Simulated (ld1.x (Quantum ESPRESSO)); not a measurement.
**Po (Z = 84): TM pseudisation with PBE, scalar-relativistic reference atom.**

```json
{
 "Element": "polonium (Po)",
 "Generator": "ld1.x (Quantum ESPRESSO) 7.5",
 "Type": "norm-conserving Troullier–Martins (Kleinman–Bylander form)",
 "Functional": "PBE",
 "Relativity": "scalar-relativistic",
 "Frozen core": "[Xe] 4f14",
 "Valence charge": "16",
 "Reference configuration": "5d10 6s1.75 6p4.25",
 "Partial waves": "6s (bound): rc 1.90 bohr; 5d (bound): rc 1.25 bohr; 6p (bound): rc 1.95 bohr",
 "Local potential": "the p channel",
 "Core correction": "none"
}
```

- Cutoffs needed: 90 Ry and 120 Ry (the cutoffs (Ry, on a coarse ladder) from which the occupation-weighted sum of valence levels, in a spherical-Bessel basis at the reference potential, stays within 10 and 1 mRy of its value at 400 Ry)
- Ghost test: no extra level below or beside the all-electron valence levels (s, d, p, f tested) (spherical-Bessel basis up to 400 Ry, 20 bohr box)
- Largest excitation error: -182 meV (all-electron minus pseudo) for 5d9 6s2 6p5, out of 7 test configurations

Time and hardware: the calculation behind this took 3.1 s on one thread (processor not recorded).
